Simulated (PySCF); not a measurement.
# Exact mass, isotope pattern and composition

Species: `C=C([SiH2]N)C(=O)CC#N`.

Calculated from tabulated atomic weights, isotope masses and abundances; no fragmentation.

Molar mass and exact mass?

For C5H8N2OSi, with standard atomic weights, 5 × 12.011 + 1 × 28.085 + 2 × 14.007 + 1 × 15.999 + 8 × 1.008 = 140.217 g/mol. From the most abundant isotopes (12C, 28Si, 14N, 16O, 1H), 5 × 12.000000 + 1 × 27.976927 + 2 × 14.003074 + 1 × 15.994915 + 8 × 1.007825 = 140.0406 u.

Work out the cluster of the molecular ion M+•, one line a nominal mass.

| nominal mass | m/z (centroid) | relative intensity |
| --- | --- | --- |
| 140 | 140.0400 | 100.0 |
| 141 | 141.0413 | 11.4 |
| 142 | 142.0380 | 4.0 |
| 143 | 143.0404 | 0.2 |

Lines under 0.1 % of the tallest are left out. One electron mass, 0.00055 u, is taken off.

List the species in which a single atom is changed from its most abundant isotope.

Intensity in % of the monoisotopic species:

| isotope | mass shift (u) | m/z | intensity (%) |
| --- | --- | --- | --- |
| 15N | +0.99703 | 141.0371 | 0.74 |
| 29Si | +0.99957 | 141.0396 | 5.08 |
| 13C | +1.00335 | 141.0434 | 5.41 |
| 17O | +1.00422 | 141.0443 | 0.04 |
| 2H | +1.00628 | 141.0463 | 0.09 |
| 30Si | +1.99684 | 142.0369 | 3.35 |
| 18O | +2.00425 | 142.0443 | 0.21 |

Species under 0.02 % are left out.

Which m/z would the protonated, sodiated and deprotonated molecule have?

[M+H]+ 141.0479, [M+Na]+ 163.0298, [M−H]− 139.0333, for the monoisotopic species (arithmetic only; whether such ions form is another matter).

Protons, neutrons, electrons, and exact less nominal mass of the monoisotopic species?

74 protons, 66 neutrons and 74 electrons; 140.0406 − 140 = +0.0406 u.

Double-bond equivalents and nitrogen rule?

(2 × 6 + 2 + 2 − 8)/2 = 4; the structure has 0 rings and 4 π bonds. The nominal mass 140 is even, with 2 nitrogens, as the rule says.

What share of all molecules is the monoisotopic species?

0.9893^5 × 0.922297 × 0.99632^2 × 0.99757 × 0.999885^8 = 86.47 %.

Run time: the PBE0/pcSseg-1 NMR shielding run behind this (17 atoms in its input) needed 66 s of wall time on one thread of Arm Neoverse N1, with a peak memory of 0.82 GiB. The host was shared with other jobs, which can slow a run.
